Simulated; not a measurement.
Reactions of CH₄Cl₂OZr, SMILES `[CH3][Zr]([OH])([Cl])[Cl]`.

Calculated with an electronic-structure code (gas phase, PBE0-D4/def2-TZVP geometries, no zero-point term in ΔE). CBS: MP2 limit from def2 TZ/QZ plus the TZ coupled-cluster correction, frozen cores. This one scheme is used for every species. Functionals use def2-TZVPP. B3LYP here is the variant with VWN-RPA as its local correlation; programs differ in this. Elements past krypton have def2 core potentials. For I, Nb, Ti, Zr outer-core shells are correlated without core-valence functions, which leaves a few kJ/mol of doubt a bond. Scalar relativity is left out up to krypton. One conformer a species, not always the lowest. Close contacts that the SMILES don't draw, and that count in the energies: H···Zr 2.73 Å in `CC[N](C)[Zr]([OH])([Cl])[Cl]`.

```tsv
reaction	B3LYP-D4 (kJ/mol)	r2SCAN-D4 (kJ/mol)	PBE0-D4 (kJ/mol)	HF/CBS(def2) (kJ/mol)	CCSD(T)/CBS(def2) (kJ/mol)
`[CH3][Zr]([OH])([Cl])[Cl]` + `C[O][Nb]([NH2])(=[S])[Cl]` → `C[O][Zr]([CH3])([OH])[Cl]` + `[NH2][Nb](=[S])([Cl])[Cl]`	7	10	8	16	6
`[CH3][Zr]([OH])([Cl])[Cl]` + NH₃ → `[NH2][Zr]([OH])([Cl])[Cl]` + CH₄	-119	-116	-113	-120	-112
`[CH3][Zr]([OH])([Cl])[Cl]` + CH₃OH → `C[O][Zr]([CH3])([OH])[Cl]` + HCl	17	22	23	28	19
`[CH3][Zr]([OH])([Cl])[Cl]` + H₂O → `[OH][Zr]([OH])([Cl])[Cl]` + CH₄	-184	-183	-176	-193	-175
`[CH3][Zr]([OH])([Cl])[Cl]` + `[SiH3][O][Ti]([O][SiH3])([O][SiH3])[O][SiH3]` → `[CH3][Zr]([OH])([Cl])[O][SiH3]` + `[SiH3][O][Ti]([Cl])([O][SiH3])[O][SiH3]`	-1	-1	0	7	0
`[CH3][Zr]([OH])([Cl])[Cl]` + HCl → `[OH][Zr]([Cl])([Cl])[Cl]` + CH₄	-210	-212	-207	-220	-204
`[CH3][Zr]([OH])([Cl])[Cl]` + H–F → `[OH][Zr]([F])([Cl])[Cl]` + CH₄	-229	-232	-220	-239	-214
`[CH3][Zr]([OH])([Cl])[Cl]` + HI → `[OH][Zr]([Cl])([Cl])[I]` + CH₄	-197	-200	-198	-204	-199
`[CH3][Zr]([OH])([Cl])[Cl]` + CH₃OH → `C[O][Zr]([CH3])([Cl])[Cl]` + H₂O	-17	-15	-16	-10	-19
`[CH3][Zr]([OH])([Cl])[Cl]` + ethylmethylamine → `CC[N](C)[Zr]([OH])([Cl])[Cl]` + CH₄	-134	-131	-127	-108	-132
```

Largest T1 diagnostic: 0.023, for `[NH2][Nb](=[S])([Cl])[Cl]`.

Wall-clock times of runs on species here (2 to 21 atoms): PBE0-D4/def2-TZVPP single point (22 runs), 0.15 to 9 s each on 2 to 4 threads, plus one NVIDIA H100 GPU for 6 of the runs; PBE0-D4/def2-TZVP vibrational analysis (17 runs), 0.8 s to 3.5 min each on 2 to 4 threads, plus one NVIDIA H100 GPU for 3 of the runs. They ran on various AMD EPYC, Arm Neoverse and Intel Xeon processors (where recorded). Some hosts and some GPUs were shared, so the times are rough. The program was a development build.
